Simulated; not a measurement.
Two isomers of C2H5NOSi: A = `CO[SiH]1C=N1`, B = `C1=NCO[SiH2]1`.

Computed with an electronic-structure code on PBE0-D4/def2-TZVP structures; ΔE is electronic, products minus reactants. CBS: MP2 limit from def2 TZ/QZ plus the TZ coupled-cluster correction, frozen cores. Functionals use def2-TZVPP. B3LYP here is the variant with VWN-RPA as its local correlation; programs differ in this. Each species was taken in one conformer, which may not be the lowest.

(1) Which is lower in electronic energy at CCSD(T)/CBS, and by how much? (An estimate is asked.)

(2) Give E(B) − E(A) in kJ/mol with B2PLYP, HF/def2-TZVPP, r2SCAN-D4, CCSD/def2-TZVPP, PBE-D4, B3LYP, B3LYP-D4. (Estimate.)

Largest T1 diagnostic: 0.014.

## Answers

(1) The program gave: B, by 90.6 kJ/mol.

(2) The calculation gave: B2PLYP -87.9, HF/def2-TZVPP -93.1, r2SCAN-D4 -91.5, CCSD/def2-TZVPP -92.8, PBE-D4 -94.3, B3LYP -87.3, B3LYP-D4 -91.9. None reverses the order clearly.

The D4 term adds −4.6 kJ/mol with B3LYP and −2.1 kJ/mol with PBE0; it sums over pairs of atoms, weighted by their polarisabilities, and B3LYP, whose exchange is more repulsive, gets the larger term. From PBE to PBE0 (25 % exact exchange), in def2-TZVPP and without D4, E(B) − E(A) moves by −4.0 kJ/mol.

Wall times of runs on species here (10 atoms): PBE-D4/def2-TZVPP single point (2 runs), 1.8 to 2.1 s each; CCSD(T)/def2-TZVPP single point (2 runs), 73 s to 1.9 min each. They ran on 4 threads of Arm Neoverse V1 or Arm Neoverse V2. The hosts were shared, and the program was a development build.
